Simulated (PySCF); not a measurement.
The aim was a calculation of C6H13 (SMILES C[CH]CCCC), doublet, geometry from GFN2-xTB with R2SCAN/3-21G in PySCF.

PySCF was given this input:
```python
from pyscf import gto, scf, dft

mol = gto.Mole()
mol.atom = '''
    C    -2.756163   -0.205612    0.212762
    C    -1.784546    0.341155   -0.758138
    C    -0.368338   -0.077879   -0.765012
    C     0.476996    0.729343    0.249423
    C     1.967287    0.399899    0.185412
    C     2.291008   -1.017605    0.642598
    H    -2.430363   -1.174496    0.587087
    H    -3.743374   -0.314070   -0.240557
    H    -2.883425    0.460727    1.076340
    H    -2.067461    1.216594   -1.318989
    H     0.065259    0.074236   -1.757509
    H    -0.295013   -1.137315   -0.509944
    H     0.101612    0.533475    1.255694
    H     0.338477    1.792900    0.042323
    H     2.325308    0.542558   -0.836932
    H     2.503538    1.106984    0.823892
    H     1.859526   -1.753946   -0.030403
    H     1.900610   -1.193020    1.642957
    H     3.367848   -1.170431    0.663770
'''
mol.basis = '3-21g'
mol.charge = 0
mol.spin = 1
mol.verbose = 4
mol.build()

mf = dft.UKS(mol)
mf0 = mf
mf = mf0.density_fit(auxbasis='def2-universal-jkfit')
mf0.xc = 'r2scan'
mf.kernel()
mf.analyze()
```

What the program printed (banner, timings and long lists left out):

```
PySCF version 2.14.0

[INPUT] verbose = 4
[INPUT] num. atoms = 19
[INPUT] num. electrons = 49
[INPUT] charge = 0
[INPUT] spin (= nelec alpha-beta = 2S) = 1
[INPUT] symmetry False subgroup None
[INPUT] Mole.unit = angstrom
[INPUT] Symbol           X                Y                Z      unit          X                Y                Z       unit  Magmom
[...]
nuclear repulsion = 240.735499996218
number of shells = 56
number of NR pGTOs = 129
number of NR cGTOs = 80
basis = 3-21g
ecp = {}

******** <class 'pyscf.df.df_jk.DFUKS'> ********
method = DFUKS
initial guess = minao
damping factor = 0
level_shift factor = 0
DIIS = <class 'pyscf.scf.diis.CDIIS'>
diis_start_cycle = 1
diis_space = 8
diis_damp = 0
SCF conv_tol = 1e-09
SCF conv_tol_grad = None
SCF max_cycles = 50
direct_scf = False
number electrons alpha = 25  beta = 24
XC library pyscf.dft.libxc version 7.1.2
    S. Lehtola, C. Steigemann, M. J. T. Oliveira, and M. A. L. Marques,  SoftwareX 7, 1–5 (2018)
XC functionals = LDA,VWN
    P. A. M. Dirac,  Math. Proc. Cambridge Philos. Soc. 26, 376 (1930)
    F. Bloch,  Z. Phys. 57, 545 (1929)
    S. H. Vosko, L. Wilk, and M. Nusair,  Can. J. Phys. 58, 1200 (1980)
radial grids:
    Treutler-Ahlrichs [JCP 102, 346 (1995); DOI:10.1063/1.469408] (M4) radial grids

becke partition: Becke, JCP 88, 2547 (1988); DOI:10.1063/1.454033
pruning grids: <function nwchem_prune>
grids dens level: 3
symmetrized grids: False
atomic radii adjust function: <function treutler_atomic_radii_adjust>
small_rho_cutoff = 0
Set gradient conv threshold to 3.16228e-05
tot grids = 212216
init E= -232.855221358277

cycle= 1 E= -232.772861195617  delta_E= 0.0824  |g|= 0.427  |ddm|= 2.74
cycle= 2 E= -232.672737997088  delta_E=  0.1  |g|= 0.608  |ddm|=  1.3
cycle= 3 E= -232.87398573117  delta_E= -0.201  |g|= 0.0251  |ddm|= 0.766
cycle= 4 E= -232.874157744147  delta_E= -0.000172  |g|= 0.0201  |ddm|= 0.0712
cycle= 5 E= -232.874370968784  delta_E= -0.000213  |g|= 0.00259  |ddm|= 0.0279
cycle= 6 E= -232.874375064975  delta_E= -4.1e-06  |g|= 0.000875  |ddm|= 0.00572
cycle= 7 E= -232.874375503328  delta_E= -4.38e-07  |g|= 0.000433  |ddm|= 0.00177
cycle= 8 E= -232.874375594407  delta_E= -9.11e-08  |g|= 0.000117  |ddm|= 0.000589
cycle= 9 E= -232.874375602709  delta_E= -8.3e-09  |g|= 1.73e-05  |ddm|= 0.000193
cycle= 10 E= -232.87437560288  delta_E= -1.71e-10  |g|= 9.1e-06  |ddm|= 4.53e-05
Extra cycle  E= -232.874375602836  delta_E= 4.43e-11  |g|= 1.32e-05  |ddm|= 2.84e-05
[...]
converged SCF energy = -232.874375602836  <S^2> = 0.7520641  2S+1 = 2.002063
Total Energy =                        -232.874375602835670
[...]
spin_pop of  14 H 1s        0.00028
spin_pop of  14 H 2s        0.00002
spin_pop of  15 H 1s        0.00255
spin_pop of  15 H 2s        0.00002
spin_pop of  16 H 1s       -0.00003
spin_pop of  16 H 2s        0.00005
spin_pop of  17 H 1s       -0.00002
spin_pop of  17 H 2s       -0.00000
spin_pop of  18 H 1s        0.00057
spin_pop of  18 H 2s        0.00000
 ** Mulliken Spin Density (per atom)  **
spin density of  0 C =     -0.03211
spin density of  1 C =      0.90220
spin density of  2 C =     -0.03071
spin density of  3 C =      0.06146
spin density of  4 C =      0.00816
spin density of  5 C =      0.00000
spin density of  6 H =      0.00475
spin density of  7 H =      0.02660
spin density of  8 H =      0.05758
spin density of  9 H =     -0.02361
spin density of  10 H =      0.01463
spin density of  11 H =      0.01128
spin density of  12 H =     -0.00197
spin density of  13 H =     -0.00171
spin density of  14 H =      0.00030
spin density of  15 H =      0.00258
spin density of  16 H =      0.00002
spin density of  17 H =     -0.00002
spin density of  18 H =      0.00057
 ** Mulliken pop alpha/beta on meta-lowdin orthogonal AOs **
 ** Mulliken pop       alpha | beta **
In total            25.00000 | 24.00000
 ** Mulliken atomic charges   ( Nelec_alpha | Nelec_beta ) **
charge of  0C =     -0.34065  (     3.15427      3.18638 )
charge of  1C =     -0.13631  (     3.51926      2.61705 )
charge of  2C =     -0.20758  (     3.08843      3.11915 )
charge of  3C =     -0.19302  (     3.12724      3.06578 )
charge of  4C =     -0.19610  (     3.10213      3.09397 )
charge of  5C =     -0.33784  (     3.16892      3.16892 )
charge of  6H =      0.11426  (     0.44525      0.44049 )
charge of  7H =      0.12163  (     0.45248      0.42589 )
charge of  8H =      0.11893  (     0.46932      0.41174 )
charge of  9H =      0.10277  (     0.43681      0.46042 )
charge of  10H =      0.10786  (     0.45339      0.43875 )
charge of  11H =      0.10432  (     0.45348      0.44220 )
charge of  12H =      0.10064  (     0.44870      0.45067 )
charge of  13H =      0.10375  (     0.44727      0.44898 )
charge of  14H =      0.10175  (     0.44928      0.44897 )
charge of  15H =      0.10577  (     0.44840      0.44583 )
charge of  16H =      0.10880  (     0.44561      0.44559 )
charge of  17H =      0.10816  (     0.44591      0.44593 )
charge of  18H =      0.11285  (     0.44386      0.44329 )
Dipole moment(X, Y, Z, Debye):  0.10983,  0.10938,  0.31697
```

### Question
Find the mistake and give the fix.

### Answer
xc was set on the first object after density_fit() had made a second one. The run ends without an error, but with the wrong result: -232.87438 Eh against -234.97764 Eh for the correct input (2.10 Eh). Signs: functional in use LDA,VWN in place of r2scan; <S^2> 0.75 in place of 0.76. Mend: set xc ahead of density_fit().
```diff
 mf = dft.UKS(mol)
-mf0 = mf
-mf = mf0.density_fit(auxbasis='def2-universal-jkfit')
-mf0.xc = 'r2scan'
+mf.xc = 'r2scan'
 mf.kernel()
```
